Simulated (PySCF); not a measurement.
Geometry:
| atom | x (Å) | y (Å) | z (Å) |
| --- | --- | --- | --- |
| Cu1 | -0.267 | 0.935 | -1.913 |
| S2 | -0.151 | 0.864 | 0.284 |
| C3 | 1.446 | 0.091 | 0.633 |
| C4 | -1.281 | -0.486 | 0.701 |
| H5 | 1.577 | -0.829 | 0.048 |
| H6 | 1.525 | -0.119 | 1.709 |
| H7 | 2.220 | 0.816 | 0.349 |
| H8 | -1.053 | -1.386 | 0.115 |
| H9 | -1.221 | -0.698 | 1.778 |
| H10 | -2.293 | -0.140 | 0.456 |
| Br11 | -0.404 | 0.868 | -4.130 |

Geometry: PBE0-D3(BJ)/def2-SVP; GIAO shifts from PySCF 2.14, gas phase, non-relativistic, averaged over equivalent atoms.

At PBE/pcSseg-1 (pcSseg-2 on Cu) (202 basis functions, 55 s wall time on 1 thread of an Intel Xeon, shared host):
```tsv
atoms	δ (ppm)
S2	-61.4
C3/C4	26.5
H5/H6/H7/H8/H9/H10	2.38
Br11	-306.7
```

References, each an isolated molecule treated in the same way: CS2 for 33S (σref 490.84); 13C (σref 180.03), 1H (σref 31.20) vs TMS; 79Br (σref 2551.78) against HBr.

**Question.** Predict the values at B3LYP/pcSseg-1 (pcSseg-2 on Cu) on the same geometry.

**Answer.** 
| atoms | δ at B3LYP/pcSseg-1 (pcSseg-2 on Cu) | change |
| --- | --- | --- |
| S2 | -76.8 | -15.4 |
| C3/C4 | 25.5 | -1.0 |
| H5/H6/H7/H8/H9/H10 | 2.36 | -0.02 |
| Br11 | -405.6 | -98.9 |

Chemical shifts δ = σref − σ; CS2 for 33S (σ = 485.41 ppm); 13C (σ = 179.24 ppm) and 1H (σ = 31.38 ppm) vs TMS; 79Br (σ = 2544.71 ppm) vs HBr, all at this level.

The largest change is at Br11 (bromine bonded to Cu). Cost: 202 basis functions, 40 s wall time on 1 thread of an Intel Xeon, shared host.

Relativistic effects, spin–orbit coupling among them, are left out; they matter for Br and for the light atoms bonded to it.
